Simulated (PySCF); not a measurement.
C3H9In, singlet, at a GFN2-xTB geometry (such geometries of metal compounds can be far from the true shape) (core potentials on In).

The PySCF input:
```python
from pyscf import gto, scf, dft

mol = gto.Mole()
mol.atom = '''
    In   -0.07701308    0.01747102    1.06094315
    H    -1.14205678    0.13812348    2.45070478
    H     1.60066646   -0.10078307    1.53078290
    C    -0.64013430    0.00499109   -1.10626082
    C     0.65029972   -0.02888487   -1.91450232
    C     0.38360074   -0.07682881   -3.41687649
    H    -1.22914912    0.89624204   -1.33741437
    H    -1.25953473   -0.87039937   -1.31856215
    H     1.25202036    0.85896152   -1.68404127
    H     1.24119843   -0.90759005   -1.62661261
    H    -0.19005190   -0.96548032   -3.67347965
    H     1.31981865   -0.09931968   -3.97065841
    H    -0.18186755    0.79850134   -3.73109592
'''
mol.basis = 'def2-svpd'
mol.ecp = {'In': 'def2-svpd'}
mol.verbose = 4
mol.max_memory = 1800
mol.build()

mf = dft.RKS(mol)
mf.xc = 'b3lyp'
mf = mf.density_fit(auxbasis='def2-universal-jkfit')
mf.kernel()
```

Q: What does this run give for the total energy, HOMO-LUMO gap, nuclear repulsion energy, Mulliken (on the basis functions themselves) charges in atom order, number of basis functions, dipole moment?

A: 
The total energy comes out as -309.817314 Ha, the HOMO-LUMO gap comes out as 5.05 eV and the nuclear repulsion energy comes out as 183.0882 Eh. The Mulliken (on the basis functions themselves) charges in atom order comes out as In1 0.06, H2 0.01, H3 0.00, C4 0.10, C5 -0.15, C6 0.79, H7 -0.09, H8 -0.09, H9 -0.16, H10 -0.16, H11 -0.09, H12 -0.14, H13 -0.08 and the number of basis functions is 164. The dipole moment is 1.12 D.
